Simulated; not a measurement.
One change: `COB(N)O[SiH3]` becomes `COB(N)N`.

PBE0-D4/def2-TZVP geometries, multiplicity 1. Each molecule was computed in one conformer, which needn't be the lowest.

```
                                          property  `COB(N)O[SiH3]`
             HOMO–LUMO gap (B3LYP/def2-TZVPP) / eV             7.17
                 LUMO energy (PBE/def2-TZVPP) / eV            -0.62
               HOMO energy (B3LYP/def2-TZVPP) / eV            -7.18
             LUMO energy (ωB97M-V/def2-TZVPP) / eV             1.78
size of the dipole moment (ωB97M-V/def2-TZVPP) / D             0.67
             HOMO energy (ωB97M-V/def2-TZVPP) / eV            -9.82
```

(1) Give the same properties after the change, and the shifts. (An estimate is asked.)

## Answers

(1) The calculation gave: 
```tsv
property	`COB(N)N`	shift
HOMO–LUMO gap (B3LYP/def2-TZVPP) / eV	7.06	-0.11
LUMO energy (PBE/def2-TZVPP) / eV	0.11	0.73
HOMO energy (B3LYP/def2-TZVPP) / eV	-6.52	0.66
LUMO energy (ωB97M-V/def2-TZVPP) / eV	2.19	0.41
size of the dipole moment (ωB97M-V/def2-TZVPP) / D	1.50	0.83
HOMO energy (ωB97M-V/def2-TZVPP) / eV	-9.15	0.67
```

Dipoles are sizes alone; their direction can turn.

B3LYP here is the variant with VWN-RPA as its local correlation; programs differ in this.

Positive LUMOs are unbound, so they and the gaps depend on the basis.

Wall times of runs on species here (12 to 14 atoms): PBE0-D4/def2-TZVPP single point (2 runs), 1.9 to 3.2 s each on 2 to 4 threads, plus one NVIDIA H100 GPU for one of the runs; PBE0-D4/def2-TZVP vibrational analysis, 1.8 min on 4 threads. They ran on AMD EPYC 7R13 or Arm Neoverse V2. The hosts and some GPUs were shared, and the program was a development build.
